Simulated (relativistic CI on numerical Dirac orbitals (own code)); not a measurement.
**Electric-dipole transitions in Sg⁷⁸⁺**

Method of calculation: Dirac-Coulomb-Breit CI, separate exchange-only KLI orbitals for each configuration, QED by a radiative potential, unscaled Slater integrals (own radial code, finite nucleus).

Configurations in the expansion (outside the closed core [Ne]): 3s²3p⁶3d¹⁰, 3s²3p⁶3d⁹4s, 3s²3p⁶3d⁹4p, 3s²3p⁶3d⁹4d, 3s²3p⁵3d¹⁰4s, 3s²3p⁶3d⁹4f, 3s²3p⁶3d⁸4s², 3s²3p⁵3d¹⁰4p, 3s²3p⁶3d⁸4s4p, 3s²3p⁵3d¹⁰4d, 3s²3p⁶3d⁸4s4d, 3s²3p⁶3d⁹5s, 3s²3p⁶3d⁸4p², 3s²3p⁵3d⁹4s², 3s²3p⁵3d¹⁰4f, 3s²3p⁶3d⁹5p, 3s3p⁶3d¹⁰4s, 3s²3p⁶3d⁸4p4d, 3s²3p⁶3d⁹5d, 3s²3p⁵3d⁹4s4p, 3s²3p⁶3d⁹5f, 3s²3p⁶3d⁹5g, 3s²3p⁶3d⁸4d², 3s3p⁶3d¹⁰4p, 3s²3p⁵3d⁹4s4d, 3s²3p⁵3d⁹4p², 3s²3p⁴3d¹⁰4s², 3s²3p⁶3d⁹6s, 3s3p⁶3d⁹4s², 3s²3p⁵3d¹⁰5s, 3s²3p⁵3d⁹4p4d, 3s²3p⁶3d⁹6p, 3s3p⁶3d¹⁰4d, 3s²3p⁶3d⁹6d, 3s²3p⁴3d¹⁰4s4p, 3s²3p⁵3d¹⁰5p. Levels of other configurations are missing.

```
λ vac (nm)                   Lower                    Upper   A (s⁻¹)  E lower (Ry)  E upper (Ry)
   0.16443      3s²3p⁶3d¹⁰ ¹S0 [1]   3s²3p⁶3d⁹5f ¹P°1 [168]  7.21e+14         0.000       554.198
   0.17217      3s²3p⁶3d¹⁰ ¹S0 [1]   3s²3p⁶3d⁹5f ¹P°1 [119]  8.39e+14         0.000       529.284
   0.21003      3s²3p⁶3d¹⁰ ¹S0 [1]   3s²3p⁵3d¹⁰4d ¹P°1 [69]  6.68e+14         0.000       433.870
   0.22293      3s²3p⁶3d¹⁰ ¹S0 [1]    3s²3p⁶3d⁹4f ¹P°1 [59]  1.94e+15         0.000       408.768
   0.23639      3s²3p⁶3d¹⁰ ¹S0 [1]    3s²3p⁶3d⁹4f ¹P°1 [47]  1.62e+15         0.000       385.495
   0.26865     3s²3p⁶3d⁹4s ³D3 [2]  3s²3p⁵3d⁹4s² ³F°4 [270]  1.02e+14       264.430       603.635
   0.48883   3s²3p⁶3d⁹4p ³F°4 [10]    3s²3p⁶3d⁹5d ³G5 [101]  5.10e+13       331.046       517.465
   0.51708    3s²3p⁶3d⁹4d ³G3 [32]   3s²3p⁶3d⁹5f ³H°4 [165]  9.59e+13       376.896       553.127
   0.51739    3s²3p⁶3d⁹4d ³G4 [18]   3s²3p⁶3d⁹5f ³H°5 [110]  9.60e+13       349.937       526.065
   0.51799    3s²3p⁶3d⁹4d ³F3 [19]   3s²3p⁶3d⁹5f ³G°4 [113]  7.13e+13       350.456       526.379
   0.54256    3s²3p⁶3d⁹4d ³G5 [27]   3s²3p⁶3d⁹5f ³H°6 [114]  1.04e+14       359.808       527.764
   0.54263    3s²3p⁶3d⁹4d ³G4 [49]   3s²3p⁶3d⁹5f ³H°5 [170]  1.04e+14       387.050       554.987
   0.54367    3s²3p⁶3d⁹4d ³F4 [30]   3s²3p⁶3d⁹5f ³G°5 [117]  8.83e+13       360.568       528.181
   0.59203   3s²3p⁶3d⁹4f ³H°4 [55]    3s²3p⁶3d⁹5g ³I5 [175]  1.78e+14       405.921       559.843
   0.59250   3s²3p⁶3d⁹4f ³H°5 [37]    3s²3p⁶3d⁹5g ³I6 [128]  1.78e+14       378.898       532.697
   0.59392   3s²3p⁶3d⁹4f ³F°3 [39]    3s²3p⁶3d⁹5g ³G4 [132]  1.26e+14       379.545       532.979
   0.59426   3s²3p⁶3d⁹4f ³G°4 [40]    3s²3p⁶3d⁹5g ³H5 [131]  1.51e+14       379.626       532.971
   0.59479   3s²3p⁶3d⁹4f ³G°3 [57]    3s²3p⁶3d⁹5g ³H4 [179]  1.58e+14       406.889       560.098
   0.60106   3s²3p⁶3d⁹4f ³P°2 [60]    3s²3p⁶3d⁹5g ³D3 [182]  1.59e+14       408.996       560.606
   0.60119   3s²3p⁶3d⁹4f ³H°6 [42]    3s²3p⁶3d⁹5g ³I7 [134]  1.80e+14       381.937       533.516
   0.60150   3s²3p⁶3d⁹4f ¹D°2 [43]    3s²3p⁶3d⁹5g ¹F3 [135]  1.34e+14       382.159       533.657
   0.60206   3s²3p⁶3d⁹4f ³H°5 [61]    3s²3p⁶3d⁹5g ³I6 [183]  1.80e+14       409.339       560.697
   0.60316   3s²3p⁶3d⁹4f ³F°4 [44]    3s²3p⁶3d⁹5g ³G5 [139]  1.49e+14       382.727       533.809
   0.60317   3s²3p⁶3d⁹4f ³F°3 [62]    3s²3p⁶3d⁹5g ³F4 [185]  1.59e+14       409.770       560.850
   0.60351   3s²3p⁶3d⁹4f ³G°4 [63]    3s²3p⁶3d⁹5g ³H5 [186]  1.67e+14       409.924       560.918
   0.60393   3s²3p⁶3d⁹4f ³G°5 [45]    3s²3p⁶3d⁹5g ³H6 [138]  1.62e+14       382.913       533.803
   0.60430   3s²3p⁶3d⁹4f ¹F°3 [46]    3s²3p⁶3d⁹5g ³F4 [137]  1.38e+14       383.002       533.798
   0.64967   3s²3p⁶3d⁹4p ³F°4 [10]     3s²3p⁶3d⁹5s ³D3 [80]  4.42e+13       331.046       471.314
    1.2202    3s²3p⁶3d⁹4p ³P°2 [4]    3s²3p⁵3d¹⁰4p ³P1 [21]  2.10e+13       278.222       352.904
    1.2274    3s²3p⁶3d⁹4p ³F°3 [5]    3s²3p⁵3d¹⁰4p ³D2 [20]  1.14e+13       278.320       352.561
    1.2354     3s²3p⁶3d⁹4s ³D3 [2]   3s²3p⁵3d¹⁰4s ³P°2 [14]  9.48e+12       264.430       338.194
    1.2615    3s²3p⁶3d⁹4p ³P°2 [4]     3s²3p⁶3d⁹4d ³F3 [19]  7.36e+12       278.222       350.456
    1.2633    3s²3p⁶3d⁹4p ³F°3 [5]     3s²3p⁶3d⁹4d ³F3 [19]  9.42e+12       278.320       350.456
    1.2711    3s²3p⁶3d⁹4p ³F°2 [8]     3s²3p⁶3d⁹4d ³G3 [32]  1.65e+13       305.202       376.896
    1.2724    3s²3p⁶3d⁹4p ³F°3 [5]     3s²3p⁶3d⁹4d ³G4 [18]  1.64e+13       278.320       349.937
    1.2766    3s²3p⁶3d⁹4p ³P°2 [4]     3s²3p⁶3d⁹4d ³D2 [17]  8.34e+12       278.222       349.603
    1.2811   3s²3p⁵3d¹⁰4p ³D2 [20]   3s²3p⁵3d¹⁰4d ³F°3 [66]  1.39e+13       352.561       423.694
    1.3548     3s²3p⁶3d⁹4s ³D3 [2]    3s²3p⁶3d⁹4p ³D°3 [13]  8.06e+12       264.430       331.691
    1.3601     3s²3p⁶3d⁹4s ¹D2 [3]    3s²3p⁶3d⁹4p ³D°3 [13]  6.28e+12       264.692       331.691
    1.3672     3s²3p⁶3d⁹4s ³D2 [7]    3s²3p⁶3d⁹4p ³F°3 [23]  1.41e+13       291.619       358.268
    1.3679     3s²3p⁶3d⁹4s ³D3 [2]    3s²3p⁶3d⁹4p ³F°4 [10]  1.40e+13       264.430       331.046
    1.3695     3s²3p⁶3d⁹4s ¹D2 [3]    3s²3p⁶3d⁹4p ¹P°1 [12]  1.04e+13       264.692       331.229
    1.3709  3s²3p⁵3d¹⁰4s ³P°2 [14]    3s²3p⁵3d¹⁰4p ³D3 [52]  1.40e+13       338.194       404.668
    1.3718     3s²3p⁶3d⁹4s ¹D2 [3]    3s²3p⁶3d⁹4p ¹D°2 [11]  1.00e+13       264.692       331.118
    3.1684   3s²3p⁶3d⁹4p ³F°4 [10]     3s²3p⁶3d⁹4d ³G5 [27]  1.44e+12       331.046       359.808
```

Terms are leading LS components. Brackets give the number of a level in order of energy, since labels repeat. The list gives strong lines, with weight on those to low levels, without lines whose two gauges differ by over a factor of 2.5, among the lowest 400 of 2323 levels, so that lines to higher ones, which can be the strongest, are missing. Levels whose partners in the same complex of configurations lie outside the list can be far off, and so can their lines. Rates are taken at the computed energies, electric ones in the length gauge.

At this charge energies of transitions that change n are usually good to better than 1 %, and those within a shell (Δn = 0) to a few per cent.

LS names give the leading component of a level, which can be under half, so a name can repeat, a term be missing and a line seem to break the LS rules.

Time and hardware: the calculation behind this needed 3 s of wall time on one thread (processor not recorded).
